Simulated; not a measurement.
Effect of the nuclear size on the einsteinium ion Es45+, [Kr] 4d10 4f8. All-electron calculation, Dirac Kohn-Sham, exchange-only LDA, spin-unpolarised, spherical densities, finite nucleus; open shells are shared between the two j in proportion to 2j + 1; Fermi nuclear charge, rms radius 5.85 fm. Program: a radial shooting solver on a logarithmic mesh with Libxc functionals. The rms radius is varied about that value; shifts are against it.

rms radius (fm)  total energy shift (eV)  density at nucleus (e/bohr^3)  1s1/2 shift (meV)  2s1/2 shift (meV)  4s1/2 shift (meV)  4p1/2 shift (meV)  4f7/2 shift (meV)  5s1/2 (empty) shift (meV)  5p1/2 (empty) shift (meV)
4.9554                              -205                      1.244e+07             -77700             -14200              -1030               -114               22.2                       -388                      -44.8
5.2772                              -133                      1.193e+07             -50200              -9160               -666              -73.9               14.4                       -251                      -29.0
5.8505                                 0                      1.112e+07              0.000              0.000              0.000              0.000              0.000                      0.000                      0.000
6.3244                               113                      1.055e+07              42800               7800                567               63.2              -12.2                        213                       24.8
6.6813                               200                      1.017e+07              75700              13800               1000                112              -21.6                        377                       44.0

Slopes of the eigenvalues against <r^2> in GHz/fm^2, as finite differences over the two radii next to the reference (eigenvalue slopes, not the field-shift constants of lines): 1s1/2 1850000, 2s1/2 338000, 4s1/2 24500, 4p1/2 2730, 4f7/2 -529, 5s1/2 (empty) 9240, 5p1/2 (empty) 1070.

Time and hardware: 5 timed runs behind this needed 0.16 s of wall time each, on one thread (processor not recorded).
